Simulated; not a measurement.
CH7NSi2. The species carries charge 0 and has multiplicity 1. The bonds changed during the relaxation, so this is another structure than the one it started from.

Z-matrix (Å, degrees):
```
C
Si 1 1.862
H 1 1.093 2 110.6
H 1 1.092 2 111.0 3 120.2
H 1 1.093 2 110.4 3 -119.6
N 2 1.753 1 111.7 3 179.5
H 2 1.491 1 110.2 3 -61.8
H 2 1.485 1 110.1 3 58.1
Si 6 1.717 2 127.4 1 -68.4
H 6 1.011 2 116.3 1 111.7
H 9 1.539 6 93.9 2 -0.2
```

(1) What are the harmonic wavenumbers in cm⁻¹ at PBE0-D4/def2-TZVP (finite differences of forces, unscaled)? (Best estimate.)

(2) Is this a minimum?

(3) Give the ideal-gas thermochemistry at 298.15 K and 1 bar (rigid rotor, harmonic oscillator; point group C1, symmetry number 1).

(4) And at 400, 500, 600, 800 and 1000 K?

(5) Rotational constants (cm⁻¹)?

Answers

(1) The program gave: 78, 158, 185, 235, 313, 489, 622, 690, 710, 746, 763, 884, 910, 917, 946, 957, 1208, 1274, 1445, 1450, 1967, 2198, 2226, 3049, 3135, 3139, 3593.

(2) Yes, all 27 modes are real.

(3) Zero-point energy 205.1 kJ/mol; H(298) − E = 225.5 kJ/mol; entropy 337.6 J/(mol·K), of which translation 164.9, rotation 110.4, vibration 62.4; G(298) − E = 124.8 kJ/mol. Modes under 100 cm⁻¹ are hindered rotations or soft bends, so the harmonic entropy is rough.

(4) 
| T (K) | H − E (kJ/mol) | S (J/mol/K) | G − E (kJ/mol) |
| --- | --- | --- | --- |
| 400 | 237.5 | 372.2 | 88.6 |
| 500 | 251.4 | 403.1 | 49.8 |
| 600 | 266.9 | 431.4 | 8.1 |
| 800 | 301.7 | 481.3 | -83.3 |
| 1000 | 340.3 | 524.2 | -184.0 |

(5) 0.3093, 0.07814, 0.06844.

Wall-clock times of runs on this molecule (11 atoms): PBE0-D4/def2-TZVP relaxation, 37 s; PBE0-D4/def2-TZVP vibrational analysis, 3.4 min. They ran on 2 threads of Arm Neoverse V1. The hosts were shared, and the program was a development build.
